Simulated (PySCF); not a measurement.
## $^{19}$F chemical shifts

- structure optimised with GFN2-xTB
- GIAO PBE0/pcSseg-1 shieldings
- run in PySCF
- one averaged value for each set of equivalent atoms, non-relativistic Hamiltonian, no solvent model, single conformer

Shieldings were converted by a linear fit to measured shifts: $^{19}$F (scatter 6.0 ppm rms, 7.0 ppm with the 5 outliers that the fit left out vs CFCl3, solution or neat liquid, with a term for F on sp3 carbon). Occasional misses reach two or three times the rms, and more in compound classes unlike the fitted ones.

**Question.** Give the $^{19}$F shifts of `C[C@]1(OC(F)F)CCC1=S`, `C=CP(C#CC)C(F)=C(F)F`, `CN[Si@H](N)CC(F)F`, `C=Cc1c[pH]cc1C(F)(F)F`.

**Answer.** 
| compound | environment | δ (ppm) |
| --- | --- | --- |
| [CH3:1][C@:2]1([O:3][CH:4]([F:5])[F:6])[CH2:7][CH2:8][C:9]1=[S:10] | F5: fluorine of a CF2 group | -78.9 |
| [CH3:1][C@:2]1([O:3][CH:4]([F:5])[F:6])[CH2:7][CH2:8][C:9]1=[S:10] | F6: fluorine of a CF2 group | -89.4 |
| [CH2:1]=[CH:2][P:3]([C:4]#[C:5][CH3:6])[C:7]([F:8])=[C:9]([F:10])[F:11] | F10: vinylic fluorine | -82.8 |
| [CH2:1]=[CH:2][P:3]([C:4]#[C:5][CH3:6])[C:7]([F:8])=[C:9]([F:10])[F:11] | F11: vinylic fluorine | -97.3 |
| [CH2:1]=[CH:2][P:3]([C:4]#[C:5][CH3:6])[C:7]([F:8])=[C:9]([F:10])[F:11] | F8: vinylic fluorine | -176.9 |
| [CH3:1][NH:2][Si@H:3]([NH2:4])[CH2:5][CH:6]([F:7])[F:8] | F8: fluorine of a CF2 group | -102.2 |
| [CH3:1][NH:2][Si@H:3]([NH2:4])[CH2:5][CH:6]([F:7])[F:8] | F7: fluorine of a CF2 group | -114.1 |
| C=Cc1c[pH]cc1C(F)(F)F | fluorine of a CF3 group (×3) | -63.0 |

**Question.** Order these by $^{19}$F shift, lowest first.
A. C/C(=C/C(F)(F)F)[SiH](N)N
B. C=C=C[C@H](CF)C[SiH2]C
C. CC1=C(C)P1(=S)C(F)(F)F

**Answer.** B (-208.3 ppm, fluorine on an sp3 carbon), C (-63.7 ppm, fluorine of a CF3 group), A (-53.5 ppm, fluorine of a CF3 group).

Run times: 7 timed runs behind this (PBE0/pcSseg-1 NMR shielding; inputs of 16 to 22 atoms) took 45 s to 2.6 min of wall time each (median 76 s), on one thread of various Arm Neoverse processors (where recorded). Some hosts were shared, so the times are rough.
